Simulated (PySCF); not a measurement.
## Two-component Hartree-Fock for At+ (astatine, charge +1)

Start: [Xe] 4f14 5d10 6s1 6p4 7s1; 6s1/2 filled at m_j = +1/2; 6p1/2 filled at m_j = +1/2; 6p3/2 filled at m_j = -1/2, +1/2, +3/2; 7s1/2 filled at m_j = +1/2. Calculated with PySCF 2.14 in x2c-SVPall-2c with one added diffuse shell each of s, p type (8s12p7d2f, 93 functions): generalised Hartree-Fock with the X2C-1e Hamiltonian and a Gaussian nucleus; one run each with spin-orbit coupling (SO) switched off, then screened by Boettger's factors. This is a chosen level, not necessarily the ground level.

```json
{"spinor shell": "1s1/2", "electrons": "2", "ε, spin-free (eV)": "-96294.1", "ε, screened SO (eV)": "-96244.8", "weight of nominal j (screened SO)": "1.000", "rms radius, screened SO (bohr)": "0.0172"}
{"spinor shell": "2s1/2", "electrons": "2", "ε, spin-free (eV)": "-17632.1", "ε, screened SO (eV)": "-17615.9", "weight of nominal j (screened SO)": "1.000", "rms radius, screened SO (bohr)": "0.0695"}
{"spinor shell": "2p1/2", "electrons": "2", "ε, spin-free (eV)": "-15026.2", "ε, screened SO (eV)": "-16917.4", "weight of nominal j (screened SO)": "1.000", "rms radius, screened SO (bohr)": "0.0585"}
{"spinor shell": "2p3/2", "electrons": "4", "ε, spin-free (eV)": "-15026.2", "ε, screened SO (eV)": "-14311.9", "weight of nominal j (screened SO)": "1.000", "rms radius, screened SO (bohr)": "0.0672"}
{"spinor shell": "3s1/2", "electrons": "2", "ε, spin-free (eV)": "-4388.4", "ε, screened SO (eV)": "-4382.5", "weight of nominal j (screened SO)": "1.000", "rms radius, screened SO (bohr)": "0.177"}
{"spinor shell": "3p1/2", "electrons": "2", "ε, spin-free (eV)": "-3638.6", "ε, screened SO (eV)": "-4067.0", "weight of nominal j (screened SO)": "1.000", "rms radius, screened SO (bohr)": "0.169"}
{"spinor shell": "3p3/2", "electrons": "4", "ε, spin-free (eV)": "-3638.6", "ε, screened SO (eV)": "-3471.9", "weight of nominal j (screened SO)": "1.000", "rms radius, screened SO (bohr)": "0.186"}
{"spinor shell": "3d3/2", "electrons": "4", "ε, spin-free (eV)": "-2891.5", "ε, screened SO (eV)": "-2962.6", "weight of nominal j (screened SO)": "1.000", "rms radius, screened SO (bohr)": "0.163"}
{"spinor shell": "3d5/2", "electrons": "6", "ε, spin-free (eV)": "-2891.5", "ε, screened SO (eV)": "-2838.5", "weight of nominal j (screened SO)": "1.000", "rms radius, screened SO (bohr)": "0.167"}
{"spinor shell": "4s1/2", "electrons": "2", "ε, spin-free (eV)": "-1085.7", "ε, screened SO (eV)": "-1083.4", "weight of nominal j (screened SO)": "1.000", "rms radius, screened SO (bohr)": "0.386"}
{"spinor shell": "4p1/2", "electrons": "2", "ε, spin-free (eV)": "-836.22", "ε, screened SO (eV)": "-943.73", "weight of nominal j (screened SO)": "1.000", "rms radius, screened SO (bohr)": "0.388"}
{"spinor shell": "4p3/2", "electrons": "4", "ε, spin-free (eV)": "-836.22", "ε, screened SO (eV)": "-793.24", "weight of nominal j (screened SO)": "1.000", "rms radius, screened SO (bohr)": "0.423"}
{"spinor shell": "4d3/2", "electrons": "4", "ε, spin-free (eV)": "-550.66", "ε, screened SO (eV)": "-566.01", "weight of nominal j (screened SO)": "1.000", "rms radius, screened SO (bohr)": "0.432"}
{"spinor shell": "4d5/2", "electrons": "6", "ε, spin-free (eV)": "-550.66", "ε, screened SO (eV)": "-537.83", "weight of nominal j (screened SO)": "1.000", "rms radius, screened SO (bohr)": "0.438"}
{"spinor shell": "4f5/2", "electrons": "6", "ε, spin-free (eV)": "-237.32", "ε, screened SO (eV)": "-239.49", "weight of nominal j (screened SO)": "1.000", "rms radius, screened SO (bohr)": "0.452"}
{"spinor shell": "4f7/2", "electrons": "8", "ε, spin-free (eV)": "-237.32", "ε, screened SO (eV)": "-233.05", "weight of nominal j (screened SO)": "1.000", "rms radius, screened SO (bohr)": "0.455"}
{"spinor shell": "5s1/2", "electrons": "2", "ε, spin-free (eV)": "-226.99", "ε, screened SO (eV)": "-226.01", "weight of nominal j (screened SO)": "1.000", "rms radius, screened SO (bohr)": "0.845"}
{"spinor shell": "5p1/2", "electrons": "2", "ε, spin-free (eV)": "-152.57", "ε, screened SO (eV)": "-174.03", "weight of nominal j (screened SO)": "1.000", "rms radius, screened SO (bohr)": "0.894"}
{"spinor shell": "5p3/2", "electrons": "4", "ε, spin-free (eV)": "-152.57", "ε, screened SO (eV)": "-143.39", "weight of nominal j (screened SO)": "1.000", "rms radius, screened SO (bohr)": "0.978"}
{"spinor shell": "5d3/2", "electrons": "4", "ε, spin-free (eV)": "-64.035", "ε, screened SO (eV)": "-65.871", "weight of nominal j (screened SO)": "0.989", "rms radius, screened SO (bohr)": "1.18"}
{"spinor shell": "5d5/2", "electrons": "6", "ε, spin-free (eV)": "-64.035", "ε, screened SO (eV)": "-61.605", "weight of nominal j (screened SO)": "0.993", "rms radius, screened SO (bohr)": "1.19"}
{"spinor shell": "6s1/2", "electrons": "1", "ε, spin-free (eV)": "-41.396", "ε, screened SO (eV)": "-40.822", "weight of nominal j (screened SO)": "1.000", "rms radius, screened SO (bohr)": "2.03"}
{"spinor shell": "6p3/2", "electrons": "3", "ε, spin-free (eV)": "-22.264", "ε, screened SO (eV)": "-22.134", "weight of nominal j (screened SO)": "0.600", "rms radius, screened SO (bohr)": "2.54"}
{"spinor shell": "6p1/2", "electrons": "1", "ε, spin-free (eV)": "-22.264", "ε, screened SO (eV)": "-24.506", "weight of nominal j (screened SO)": "0.698", "rms radius, screened SO (bohr)": "2.43"}
{"spinor shell": "7s1/2", "electrons": "1", "ε, spin-free (eV)": "-8.830", "ε, screened SO (eV)": "-8.779", "weight of nominal j (screened SO)": "0.999", "rms radius, screened SO (bohr)": "4.86"}
```

```csv
quantity,spin-free,screened SO
E (hartree),-22846.94528,-22895.27883
M_J,3,3
⟨J²⟩,12.012,12.016
⟨L²⟩,2.005,2.589
⟨S²⟩,6.007,5.902
```

Each row is a mean over spinors that exchange with the open shell spreads, by up to 6.104 eV (6p3/2).

Rows whose weight is well below 1 are mixtures of j = l ± 1/2: exchange outweighs spin-orbit coupling there, and the label is only the starting occupation.

Breit and QED terms are absent; they matter most for the inner s and p1/2 levels.

Densities and radii are taken from the X2C orbitals without a picture-change correction, which distorts them close to the nucleus.

Without spin-orbit coupling the j labels of p, d and f shells carry no meaning; the spin-free column gives the mean over the occupied spinors of each nl shell.

Time and hardware: of two timed runs behind this, the shorter took 5.6 s of wall time and the longer 12 s, on one thread of Intel Xeon Platinum 8259CL. The hosts were shared, so the times are rough. Work shared with other runs, such as the integrals, isn't counted.
